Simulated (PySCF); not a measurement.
One of the candidates below gave these computed data.

All candidates are C7H16O.

- Rotational structure: rotational constants A, B, C: 3.624, 1.042, 1.008 GHz [GFN2-xTB]
- Dipole: 1.19 D [PBE0/pcSseg-1]
- 13C NMR: chemical shifts (computed TMS as zero) by class: 82.5 (1 C), 70.2 (1 C), 34.8 (1 C), 28.3 (3 C), 15.9 (1 C) ppm [GIAO PBE0/pcSseg-1]
- NMR, other nuclei: isotropic shieldings of nuclei other than C and H, by class: 284 (1 O) ppm [GIAO PBE0/pcSseg-1]
- 1H NMR: chemical shifts (computed TMS as zero) by class: 3.88 (2 H), 3.13 (2 H), 1.21 (3 H), 0.97 (9 H) ppm [GIAO PBE0/pcSseg-1]

The electronic properties come from PySCF, for the isolated species, density fitting. Levels stand in brackets. The structure is a single GFN2-xTB conformer in the gas phase; no vibrational or solvent corrections. NMR values are class means; diastereotopic atoms form classes of their own.

Question: Which candidate is it?
A. `CC(C)OC(C)(C)C`
B. `CCOCC(C)(C)C`
C. `CCCCCOCC`
D. `CC(C)[C@@H](C)[C@@H](C)O`
E. `CCOC(C)(C)CC`

Answer: B. It is `CCOCC(C)(C)C`. Numbering: `[CH3:1][CH2:2][O:3][CH2:4][C:5]([CH3:6])([CH3:7])[CH3:8]`. Its formula, C7H16O, gives 0 degrees of unsaturation, so no ring and no π bond. 7 carbons fall into 5 classes; from least to most shielded: sp3 carbon bound to oxygen [C4] (82.5 ppm), sp3 carbon bound to oxygen [C2] (70.2 ppm), quaternary sp3 carbon [C5] (34.8 ppm), methyl carbon [C6/C7/C8] (28.3 ppm, 3 C), methyl carbon [C1] (15.9 ppm). Hydrogen classes from least to most shielded: 2 H on an sp3 carbon bound to oxygen, C2 (3.88 ppm, a mean of values up to 0.7 ppm apart in this geometry), 2 H on an sp3 carbon bound to oxygen, C4 (3.13 ppm, a mean of values up to 0.9 ppm apart in this geometry), 3 H on a methyl carbon, C1 (1.21 ppm, a mean of values up to 0.9 ppm apart in this geometry), 9 H on 3 methyl carbons, C6/C7/C8 (0.97 ppm, a mean of values up to 1.1 ppm apart in this geometry). The other shieldings belong to: 284 ppm, ether oxygen [O3]. The optimised geometry has point group C1 and is an asymmetric top.

The others, at the same levels:
- `CCOC(C)(C)CC` fails: it has 6 carbon classes against 5; its computed 13C shifts are 75.9 (1 C), 59.7 (1 C), 32.5 (1 C), 29.4 (2 C), 18.5 (1 C), 9.1 (1 C) ppm, 1H shifts are 3.44 (2 H), 1.49 (2 H), 1.26 (3 H), 1.18 (6 H), 0.98 (3 H) ppm and rotational constant A is 2.433 GHz (against 3.624 GHz).
- `CC(C)[C@@H](C)[C@@H](C)O` fails: it has 7 carbon classes against 5; its computed 13C shifts are 67.4 (1 C), 47.1 (1 C), 37.2 (1 C), 26.2 (1 C), 24.4 (1 C), 18.2 (1 C), 12.0 (1 C) ppm, 1H shifts are 3.97 (1 H), 1.49 (1 H), 1.13 (3 H), 1.10 (1 H), 1.09 (3 H), 1.03 (3 H), 0.95 (3 H), 0.09 (1 H) ppm and rotational constant A is 2.545 GHz (against 3.624 GHz).
- `CC(C)OC(C)(C)C` fails: it has 4 carbon classes against 5; its computed 13C shifts are 74.8 (1 C), 67.3 (1 C), 29.8 (3 C), 27.2 (2 C) ppm, 1H shifts are 3.67 (1 H), 1.18 (9 H), 1.13 (6 H) ppm and rotational constant A is 2.955 GHz (against 3.624 GHz).
- `CCCCCOCC` fails: it has 7 carbon classes against 5; its computed 13C shifts are 72.9 (1 C), 70.4 (1 C), 36.6 (1 C), 35.0 (1 C), 28.6 (1 C), 17.3 (1 C), 16.0 (1 C) ppm, 1H shifts are 3.86 (2 H), 3.48 (2 H), 1.51 (2 H), 1.38 (2 H), 1.27 (2 H), 1.18 (3 H), 1.06 (3 H) ppm and rotational constant A is 4.722 GHz (against 3.624 GHz).

Each candidate is one conformer, not necessarily the lowest. Dipoles, sizes and rotational constants follow the conformer. The torsions of the flexible species, by atom-mapped SMILES:
- `[CH3:1][CH2:2][O:3][CH2:4][C:5]([CH3:6])([CH3:7])[CH3:8]`: C1–C2–O3–C4 72°, C2–O3–C4–C5 172°, O3–C4–C5–C6 180°
- `[CH3:1][CH2:2][O:3][C:4]([CH3:5])([CH3:6])[CH2:7][CH3:8]`: C1–C2–O3–C4 -175°, C2–O3–C4–C5 -174°, O3–C4–C7–C8 52°
- `[CH3:1][CH:2]([CH3:3])[C@@H:4]([CH3:5])[C@@H:6]([CH3:7])[OH:8]`: C1–C2–C4–C5 165°, C2–C4–C6–C7 155°, H–O8–C6–C4 -65°
- `[CH3:1][CH:2]([CH3:3])[O:4][C:5]([CH3:6])([CH3:7])[CH3:8]`: C1–C2–O4–C5 120°, C2–O4–C5–C6 -62°

The conformers of `CCCCCOCC` aren't listed.

Time and hardware: 5 timed runs behind this (PBE0/pcSseg-1 NMR shielding; inputs of 24 atoms) took 34 to 71 s of wall time each (median 41 s), on one thread of Intel Xeon Platinum 8488C (where recorded). Some hosts were shared with other jobs, which can slow a run.
